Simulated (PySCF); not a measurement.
## Löwdin shares of the frontier orbitals

C₂H₁₀O₃Si₂.
Cartesian coordinates in Å at the PBE0-D3(BJ)/def2-SVP level; atoms count from 1:
```
atom  x, y, z in Å
C1    -3.3759    0.7404    0.6504
O2    -2.1039    0.1588    0.6788
Si3   -0.8530    0.4449   -0.3615
O4     0.5631    0.0271    0.3943
C5     1.0792   -1.2648    0.5501
O6     2.4488   -1.2488    0.3812
Si7    3.2316   -0.1007   -0.5579
H8    -3.8540    0.6002    1.6316
H9    -3.3347    1.8263    0.4450
H10   -4.0237    0.2723   -0.1125
H11   -0.7630    1.8965   -0.6769
H12   -0.9942   -0.3924   -1.5911
H13    0.6117   -1.9537   -0.1856
H14    0.8568   -1.6290    1.5681
H15    2.6027    0.0154   -1.9109
H16    4.6178   -0.6246   -0.6979
H17    3.2752    1.2452    0.0813
```

Theory: TDDFT wB97X-D/def2-SVPD, vertical, gas phase, core orbitals frozen in the response in PySCF.

Kohn–Sham orbitals with the atoms that hold most of them (Löwdin shares over 4%, at most four atoms; ? is withheld):

```tsv
orbital	ε (eV)	atoms
HOMO-3	-11.10	O2 21%, Si7 18%, O6 16%, H16 13%
HOMO-2	-10.97	O2 24%, Si7 12%, O6 12%, O4 8%
HOMO-1	-10.28	O2 48%, Si3 12%, C1 11%, H12 9%
HOMO	?	?
LUMO	1.96	?
LUMO+1	2.10	Si3 27%, Si7 18%, C5 6%, C1 6%
LUMO+2	2.23	Si7 38%, H15 14%, H17 12%, H16 11%
```

Question: Give the leading atoms of the LUMO.

Answer: Si3 (bonded to 2 O and 2 H) 22%; C1 (bonded to O and 3 H) 17%; H12 (bonded to Si) 9%; O2 (bonded to C and Si) 9%.

Question: Give the leading atoms of the HOMO.

Answer: O6 (bonded to C and Si) 37%; O4 (bonded to C and Si) 13%; C5 (bonded to 2 O and 2 H) 13%; Si7 (bonded to O and 3 H) 10%. By element: oxygen 50% or more, carbon 13% or more, silicon 10% or more.

Question: What is the HOMO energy, and the HOMO–LUMO gap?

Answer: ε(HOMO) = -9.86 eV; the gap is 11.82 eV (0.4345 hartree).

Question: The HOMO–LUMO gap is 11.82 eV. Where does the response calculation put the lowest singlet, and from which orbitals?

Answer: S1 is at 7.41 eV (f = 0.0030), 4.41 eV below the gap, made of HOMO→LUMO+2 (46%), HOMO→LUMO+1 (22%), HOMO→LUMO (12%). Its leading pair isn't HOMO and LUMO; the energies of that pair differ by 12.09 eV. Without the coupling terms of the response equations the lowest excitation would equal the gap.

Next come S2 at 7.59 eV (f 0.0060), HOMO-1→LUMO (85%); S3 at 7.90 eV (f 0.0093), HOMO-1→LUMO+3 (46%), HOMO-1→LUMO+1 (35%); S4 at 7.92 eV (f 0.025), HOMO→LUMO+1 (33%), HOMO→LUMO (17%), HOMO→LUMO+2 (16%); S5 at 8.17 eV (f 0.012), HOMO→LUMO+3 (36%), HOMO→LUMO (27%), HOMO→LUMO+2 (11%).

Löwdin shares depend on the basis, the more so with diffuse functions.

Rough CPU time on one thread of a shared machine: about 2.1 min.

One conformer stands for the species.

Timing: the TDDFT wB97X-D/def2-SVPD run behind this (17 atoms in its input) took 2.1 min of wall time on one thread (processor not recorded).
